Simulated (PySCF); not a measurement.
The 14-electron isoelectronic series, spin-free X2C

Calculated with PySCF 2.14 from differences of total energies of unrestricted determinants, without spin-orbit coupling. Each ion has its own even-tempered basis scaled to its charge (16s13p4d4f for the first); frozen: 1s2. Ionisation energies in eV, correlation energies of the ion in mhartree.

```csv
ion,configuration,UHF,LDA,PBE,PBE0,r2SCAN,MP2 (outer shells),CCSD (outer shells),E_corr MP2,"NIST (with spin-orbit, Breit and QED)"
Sg⁹²⁺,[Ne] 3s2 3p2 (3P),15025.1,15024.2,15027.2,15027.0,15028.7,15026.1,15026.1,-596.1,16600 ± 400 (t)
Bh⁹³⁺,[Ne] 3s2 3p2 (3P),15368.7,15367.7,15370.8,15370.6,15372.4,15369.7,15369.7,-596.0,17000 ± 400 (t)
Hs⁹⁴⁺,[Ne] 3s2 3p2 (3P),15717.4,15716.3,15719.4,15719.3,15721.0,15718.3,15718.4,-601.0,17500 ± 400 (t)
Mt⁹⁵⁺,[Ne] 3s2 3p2 (3P),16070.9,16069.8,16073.0,16072.8,16074.6,16071.9,16071.9,-601.4,17900 ± 400 (t)
Ds⁹⁶⁺,[Ne] 3s2 3p2 (3P),16429.6,16428.4,16431.7,16431.5,16433.3,16430.6,16430.6,-606.6,18400 ± 400 (t)
```

Each ion has its own basis, which adds noise of up to about 0.1 % along the series.

NIST values marked (s) are semi-empirical, (t) theoretical. Open shells are high-spin determinants of the terms that Hund's rules give.

Spin-orbit coupling of the open shells is absent from the calculated values and included in NIST's; it grows fast with Z.
